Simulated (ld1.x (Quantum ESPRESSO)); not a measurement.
**How hard is this nickel TM potential?**

- Element: Ni
- Generator: ld1.x (Quantum ESPRESSO) 7.5
- Type: norm-conserving Troullier–Martins (Kleinman–Bylander form)
- Functional: PBE
- Relativity: scalar-relativistic
- Frozen core: [Ne]
- Valence charge: 18
- Reference configuration: 3s2 3p6 3d8 4s2 4p0
- Partial waves: 3p (bound): rc 0.75 bohr; 3d (bound): rc 1.35 bohr; 3s (bound): rc 0.95 bohr
- Local potential: the s channel
- Core correction: a·sin(br)/r model core, default radius (core density twice the valence density)

Occupied shells without a wave of their own: 4s. They enter only through the test configuration that unscreens the potential, and ld1.x also counts them in the model core charge.

The pseudo-atom Hamiltonian at the reference potential is diagonalised in spherical Bessel functions j_l(qr) that vanish at 20 bohr, with q² up to the cutoff. All-electron valence levels (Ry): 3p -5.2469, 4p -0.0900, 3d -0.6522, 3s -8.1627, 4s -0.4147.

Question: How do the lowest levels (Ry) of each channel move with the cutoff, and are there ghosts?

Answer:

```json
{"cutoff (Ry)": "8", "p #1": "-1.4638", "p #2": "-0.0052", "d #1": "0.0619", "s #1": "-6.7722", "s #2": "-0.2933", "f #1": "0.1130", "f #2": "0.2392", "Σ f·Δε (mRy)": "31471.5"}
{"cutoff (Ry)": "15", "p #1": "-2.9747", "p #2": "-0.0347", "d #1": "0.0616", "s #1": "-7.6559", "s #2": "-0.3843", "f #1": "0.1130", "f #2": "0.2392", "Σ f·Δε (mRy)": "20454.4"}
{"cutoff (Ry)": "25", "p #1": "-4.2463", "p #2": "-0.0615", "d #1": "0.0611", "s #1": "-7.7589", "s #2": "-0.4121", "f #1": "0.1130", "f #2": "0.2392", "Σ f·Δε (mRy)": "12559.0"}
{"cutoff (Ry)": "35", "p #1": "-4.8765", "p #2": "-0.0780", "d #1": "0.0601", "s #1": "-7.8164", "s #2": "-0.4130", "f #1": "0.1130", "f #2": "0.2392", "Σ f·Δε (mRy)": "8652.8"}
{"cutoff (Ry)": "50", "p #1": "-5.1664", "p #2": "-0.0879", "d #1": "0.0277", "s #1": "-8.0081", "s #2": "-0.4207", "f #1": "0.1130", "f #2": "0.2392", "Σ f·Δε (mRy)": "6255.2"}
{"cutoff (Ry)": "70", "p #1": "-5.2240", "p #2": "-0.0907", "d #1": "-0.3329", "s #1": "-8.1256", "s #2": "-0.4288", "f #1": "0.1130", "f #2": "0.2392", "Σ f·Δε (mRy)": "2773.5"}
{"cutoff (Ry)": "100", "p #1": "-5.2284", "p #2": "-0.0909", "d #1": "-0.6118", "s #1": "-8.1461", "s #2": "-0.4315", "f #1": "0.1130", "f #2": "0.2392", "Σ f·Δε (mRy)": "469.7"}
{"cutoff (Ry)": "140", "p #1": "-5.2413", "p #2": "-0.0914", "d #1": "-0.6515", "s #1": "-8.1538", "s #2": "-0.4317", "f #1": "0.1130", "f #2": "0.2392", "Σ f·Δε (mRy)": "58.5"}
{"cutoff (Ry)": "180", "p #1": "-5.2462", "p #2": "-0.0916", "d #1": "-0.6519", "s #1": "-8.1613", "s #2": "-0.4321", "f #1": "0.1130", "f #2": "0.2392", "Σ f·Δε (mRy)": "11.0"}
{"cutoff (Ry)": "260", "p #1": "-5.2467", "p #2": "-0.0916", "d #1": "-0.6521", "s #1": "-8.1623", "s #2": "-0.4322", "f #1": "0.1130", "f #2": "0.2392", "Σ f·Δε (mRy)": "3.5"}
{"cutoff (Ry)": "400", "p #1": "-5.2470", "p #2": "-0.0917", "d #1": "-0.6522", "s #1": "-8.1627", "s #2": "-0.4323", "f #1": "0.1130", "f #2": "0.2392", "Σ f·Δε (mRy)": "0.0"}
```

Result: no extra level below or beside the all-electron valence levels (p, d, s, f tested); 10 mRy is reached at 200 Ry and 1 mRy at over 300 Ry.

ld1.x takes every shell without a wave as core, so the model core holds the 4s electrons as well and exchange and correlation see them twice. This cancels in the reference configuration, but the file is broken for other ones, and its errors say nothing about a proper core correction. Its largest configuration-test error is -2739 meV.

Time and hardware: the calculation behind this took 2.1 s on one thread (processor not recorded).
